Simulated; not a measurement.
iridium atom (Ir), quartet (core potentials on Ir); SVWN5/def2-TZVP run with an electronic-structure code.

This input is right and runs as meant.

The input:
Input:
```yaml
crystal:
  periodic: [false, false, false]
  atoms:
    - {symbol: Ir, position_ang: [0.00000000, 0.00000000, 0.00000000]}
basis:
  gaussian:
    orbitals: def2-TZVP
hamiltonian:
  xc: {name: SVWN5}
magnetization: {spin_polarized: true, initial_magnetization: 3}
```

It converges to -104.05294 Eh.

Edit:
```diff
 magnetization: {spin_polarized: true, initial_magnetization: 3}
+total_charge: 0.5
```

What does the program do after this edit?

The charge isn't a whole number. The program stops before any SCF cycle: `Error: invalid value for 'total_charge': a molecule in open space takes a whole number`.

Edit:
Input:
```diff
 hamiltonian:
-  xc: {name: SVWN5}
+  xc: {name: SVW5}
 magnetization: {spin_polarized: true, initial_magnetization: 3}
```

Predict the outcome of the edited job.

The functional is misspelt as SVW5. The program stops before any SCF cycle: `Error: YAML parse error: error: line 9 column 7: hamiltonian.xc: no functional is named "SVW5"; the names, which are not case-sensitive, are SVWN5, SPW92, PBE, PBE0, PBEsol, revPBE, revPBE0, RPBE, rPW86-PBE, HSE06, wPBEh, LC-wPBE, HISS, HF, BLYP, B3LYP, B3LYP5`.

Edit:
```diff
 crystal:
-  periodic: [false, false, false]
   atoms:
```

What happens when this is run?

periodic was left out. The program stops before any SCF cycle: `Error: YAML parse error: error: line 2 column 3: crystal: missing field 'lattice' (a structure is typed as 'lattice' and 'atoms', a molecule's as 'atoms' in Å alone, or read from a run's directory, 'checkpoint')`.
